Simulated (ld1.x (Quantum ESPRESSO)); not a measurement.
## francium (Fr), TM: configuration errors across variants

ld1.x (Quantum ESPRESSO) 7.5 input, shortened:

```
&input
   title='Fr', zed=87., rel=1, dft='PBE', iswitch=3,
   config='[Rn] 5f-2 6d0 7s0.75 7p0'
 /
 &inputp
   pseudotype=2, tm=.true., lloc=-1, rcloc=2.85,
   nlcc=.true., rcore=2.60
 /
4
7S  1  0   0.75   0.00  3.20  3.20  0.0
7P  2  1   0.00   0.00  3.50  3.50  0.0
6D  3  2   0.00   0.00  4.20  4.20  0.0
5F  4  3  -2.00  -0.15  3.50  3.50  0.0
 &test
   configts(1)='6d0 7s0.75 7p0'
 /
```

All-electron excitation energies from the reference (eV): (1) 6d0 7s1 7p0 -0.652; (2) 6d0 7s0.5 7p0 0.882; (3) 6d0 7s0 7p1 0.955; (4) 6d1 7s0 7p0 1.274; (5) 6d0.5 7s0.5 7p0 0.314.

Tests that are not counted but printed errors over 1 eV. “local potential the d channel”: 6d0 7s1 7p0 (solver errors, printed error -1.9 eV).

3 further variants failed, have other tests or another functional or relativity, and are left out.

A true bound ghost makes a file unfit for plane-wave use even where its test errors are small: the radial tests pick states by their node count and pass the ghost by. Where a test does run into it, the solver fails or the error is huge.

Errors AE − PS in meV (a dash: test not solved or not reliable):

```csv
change,(1),(2),(3),(4),(5),bound ghosts
base,-1.0,-1.8,-9.4,-2.6,-1.3,"p, s"
wave 7p (bound): rc 3.50 bohr becomes 7p (bound): rc 4.32 bohr,-1.0,-1.8,-11,-2.6,-1.3,"s, p"
wave 5f channel at -0.15 Ry: rc 3.50 bohr becomes 5f channel at 0.92 Ry: rc 3.50 bohr,-1.0,-1.8,-9.4,-2.6,-1.3,"p, s"
local potential the d channel,–,-5.8,-7.8,-0.1,–,"p, s"
```

Q: Give the same row for: all radii but the core radius scaled by about 1.07 (s 3.42, p 3.76, d 4.50, f 3.76 bohr); local potential all-electron potential smoothed inside 3.06 bohr (lloc = -1).

A: -0.9, -1.7, -9.9, -2.7, -1.3; bound ghosts: s, p.

Timing: 5 timed runs behind this took 1.6 to 2.4 s of wall time each (median 1.6 s), on one thread (processor not recorded).
